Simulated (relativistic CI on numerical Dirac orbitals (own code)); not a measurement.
## Slater and spin-orbit integrals, Rn II

These numbers are calculated, not measured: Dirac-Coulomb-Breit CI, separate exchange-only KLI orbitals for each configuration, model QED (radiative potential, 1s self-energy scaled to tabulated hydrogen-like ionisation energies), valence Slater integrals scaled by 0.85, P86 correlation energy added to each configuration (own radial code, finite nucleus).

Slater integrals F^k, G^k are unscaled and averaged over j, outside the closed core [Xe] 4f14 5d10; ζ comes from projecting the Hamiltonian with its Breit term on Σ l·s of the shell.

- 6s²6p⁵: ζ(6p) = 21504 cm⁻¹; <r>(6p) = 2.358, <r^2>(6p) = 6.312 (bohr units).
- 6s²6p⁴6d: F^2(6p,6p) = 46323, ζ(6p) = 22997, F^2(6p,6d) = 23631, G^1(6p,6d) = 22786, G^3(6p,6d) = 14169, ζ(6d) = 226.59 cm⁻¹; <r>(6p) = 2.307, <r^2>(6p) = 6.034, <r>(6d) = 4.227, <r^2>(6d) = 20.77 (bohr units).
- 6s²6p⁴7s: F^2(6p,6p) = 46583, ζ(6p) = 23186, G^1(6p,7s) = 5577.1 cm⁻¹; <r>(6p) = 2.296, <r^2>(6p) = 5.974, <r>(7s) = 4.78, <r^2>(7s) = 25.54 (bohr units).

In this model ζ of a weakly bound d, f or g electron outside closed shells comes out too small, for d by up to a factor of two or three and at times with the wrong sign; that of an outer p electron is too small as well.

For a near-neutral ion this model can misplace configurations by up to about 10,000 cm⁻¹ (more where the count of f electrons changes) and terms by 10 to 25 % of their spread. Rates follow the energies as ν³ (E1, M1) or ν⁵ (E2), so they and the lifetimes can be off by large factors. The fine structure of a lone outer electron comes out too small, for d and f at times inverted, and misplaced configurations move strength between like terms.

Averages of the first 10 configurations, taken without configuration mixing, which lowers the lowest level and can move excited configurations by several eV; other configurations of the list can lie among them:

```json
{"Configuration": "6s²6p⁵", "Parity": "odd", "States": "6", "Average energy above the lowest level (eV)": "1.8"}
{"Configuration": "6s²6p⁴6d", "Parity": "even", "States": "150", "Average energy above the lowest level (eV)": "15.1"}
{"Configuration": "6s6p⁶", "Parity": "even", "States": "2", "Average energy above the lowest level (eV)": "18.8"}
{"Configuration": "6s²6p⁴7s", "Parity": "even", "States": "30", "Average energy above the lowest level (eV)": "13.4"}
{"Configuration": "6s²6p⁴7p", "Parity": "odd", "States": "90", "Average energy above the lowest level (eV)": "16.0"}
{"Configuration": "6s²6p⁴8s", "Parity": "even", "States": "30", "Average energy above the lowest level (eV)": "18.1"}
{"Configuration": "6s²6p⁴7d", "Parity": "even", "States": "150", "Average energy above the lowest level (eV)": "18.7"}
{"Configuration": "6s²6p⁴5f", "Parity": "odd", "States": "210", "Average energy above the lowest level (eV)": "19.0"}
{"Configuration": "6s²6p⁴8p", "Parity": "odd", "States": "90", "Average energy above the lowest level (eV)": "19.1"}
{"Configuration": "6s²6p⁴6f", "Parity": "odd", "States": "210", "Average energy above the lowest level (eV)": "20.3"}
```

The calculation behind this took 6.4 s of wall time on one thread of Arm Neoverse N1. The host was shared with other jobs, which can slow a run.
